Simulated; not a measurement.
Gas-phase electronic energies from the program, PBE0-D4/def2-TZVP geometries. CCSD(T)/CBS is the MP2 limit (def2-TZVPP, def2-QZVPP) plus CCSD(T) − MP2 in def2-TZVPP, frozen cores. This one scheme is used for every species. DFT in def2-TZVPP. For Ge outer-core shells are correlated without core-valence functions, which leaves a few kJ/mol of doubt a bond. Scalar relativity is left out up to krypton.

Reaction (hydrogenolysis of a Ge–C bond): `[CH3][GeH2][C]#N` + H₂ → `N#[C][GeH3]` + CH₄

`[CH3][GeH2][C]#N`:

```xyz
9

C    -0.895   -0.918   -0.282
Ge    0.172    0.401    0.661
C     1.461    1.110   -0.591
N     2.219    1.516   -1.357
H    -1.405   -0.452   -1.125
H    -1.639   -1.342    0.393
H    -0.255   -1.719   -0.654
H     0.990   -0.199    1.810
H    -0.648    1.602    1.144
```

H₂:

Z-matrix (Å, degrees):
```
H
H 1 0.746
```

`N#[C][GeH3]`:

Cartesian coordinates in Å:
```
N 1.596 -0.746 1.722
C 0.851 -0.397 0.917
Ge -0.396 0.185 -0.427
H 0.315 1.252 -1.259
H -1.610 0.750 0.309
H -0.755 -1.044 -1.261
```

CH₄:

Z-matrix (Å, degrees):
```
C
H 1 1.090
H 1 1.090 2 109.5
H 1 1.090 2 109.5 3 -120.0
H 1 1.090 2 109.5 3 120.0
```

```csv
species,PBE0-D4 energy (Eh)
`[CH3][GeH2][C]#N`,-2210.59392
H₂,-1.16855
`N#[C][GeH3]`,-2171.29889
CH₄,-40.47612
```

Task: Work out ΔE.

Result: ΔE = (-2171.29889) + (-40.47612) − (-2210.59392) − (-1.16855) = -0.01254 Eh = -7.9 kcal/mol. CCSD(T)/CBS gives -7.0 kcal/mol.

Task: What do rigid-rotor, harmonic-oscillator terms from PBE0-D4/def2-TZVP frequencies (298.15 K, 1 bar) make of the CCSD(T)/CBS value? (An estimate is asked.)

Result: the program gave: ΔZPE = +3.3 kcal/mol, ΔH = -4.4 kcal/mol, ΔS = 6 J/(mol·K), ΔG = -4.9 kcal/mol.

Largest T1 diagnostic among the species: 0.013.

In def2-TZVPP, CCSD(T) changes the Hartree–Fock value by +5.0 kcal/mol (the triples alone add +0.9 kcal/mol) and MP2 changes it by +6.4 kcal/mol. The D4 term adds +1.7 kcal/mol with B3LYP and +0.9 kcal/mol with PBE0; it sums over pairs of atoms, weighted by their polarisabilities, and B3LYP, whose exchange is more repulsive, gets the larger term. At CCSD(T), def2-SVP lies −3.7 kcal/mol from the extrapolated value and def2-TZVPP −0.2 kcal/mol.

B3LYP here is the variant with VWN-RPA as its local correlation; programs differ in this.

Wall-clock times of runs on species here (2 to 9 atoms): PBE0-D4/def2-TZVPP single point (4 runs), 0.05 to 4.7 s each on 2 to 4 threads; CCSD(T)/def2-SVP single point (4 runs), 0.1 to 12 s each on 2 to 4 threads; CCSD(T)/def2-QZVPP single point (2 runs), 0.15 to 4.8 s each on 2 threads; CCSD(T)/def2-TZVPP single point (4 runs), 0.1 s to 1.8 min each on 2 to 4 threads; PBE0-D4/def2-TZVP vibrational analysis (4 runs), 0.15 s to 4.5 min each on 2 to 4 threads; MP2/def2-QZVPP single point (2 runs), 6 to 48 s each on 2 to 4 threads. The processor was Arm Neoverse V1 (where recorded). Some hosts were shared, so the times are rough. The program was a development build.
